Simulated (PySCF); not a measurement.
**SMILES C#[C][W-](<-[C-]#[O+])(<-[C-]#[O+])(<-[C-]#[O+])(<-[C-]#[O+])<-[C-]#[O+], [C7HO5W]-: shieldings with and without spin–orbit coupling**

Bonds: W1-C2 2.208 Å, W1-C5 2.019 Å, W1-C7 2.056 Å, W1-C9 2.056 Å, W1-C11 2.056 Å, W1-C13 2.056 Å, C2-C3 1.230 Å, C5-O6 1.162 Å, C7-O8 1.152 Å, C9-O10 1.151 Å, C11-O12 1.152 Å, C13-O14 1.151 Å. C3 carries H4.

Total charge -1.

Calculated values (PySCF integrals, density fitting): GIAO shieldings, PBE0/pcSseg-1 (x2c-TZVPall-2c with s functions decontracted on W), isolated molecule, finite nuclei, structure from PBE0-D3(BJ)/def2-SVP.

Equivalent atoms are averaged.

Isotropic shieldings, scalar-relativistic X2C:
| atoms | σ (ppm) |
| --- | --- |
| W1 | 4830 |
| O6 | -57.3 |
| O8/O10/O12/O14 | -63.6 |
| C2 | 68.1 |
| C3 | 91.7 |
| C5 | -35.6 |
| C7/C9/C11/C13 | -35.7 |
| H4 | 30.17 |

(1) Give the shieldings of the two-component calculation and the changes.

(2) How much does spin–orbit coupling lower the total energy, and what happens to the HOMO–LUMO gap?

## Answers

(1) 
```csv
atoms,place against the nearest atom past Zn,spin change,"σ, full (ppm)"
W1,itself,+3543,8372
O6,2 bonds away,-3.0,-60.3
O8/O10/O12/O14,2 bonds away,-1.7,-65.4
C2,bonded,+12.7,80.8
C3,2 bonds away,-2.3,89.4
C5,bonded,+9.6,-26.0
C7/C9/C11/C13,bonded,+8.9,-26.8
H4,3 bonds away,+0.10,30.27
```

Spin change: spin–orbit X2C less spin-free X2C; at a heavy nucleus it also holds the spin-dependent field terms, which shield all compounds of the element alike (a few ppm at F already). Among H and C the largest spin change is at C2 (bonded): shielded by 12.7 ppm, so its chemical shift falls against a spin-free estimate.

(2) With screened-nuclear spin–orbit coupling the energy falls by 323.3 eV, nearly all of it in the cores of the heavy atoms; the gap goes from 4.41 to 4.34 eV.

Of two timed runs behind this (inputs of 14 atoms), the shorter took 5.4 min of wall time and the longer 25 min, on one thread of Arm Neoverse V1. The hosts were shared with other jobs.
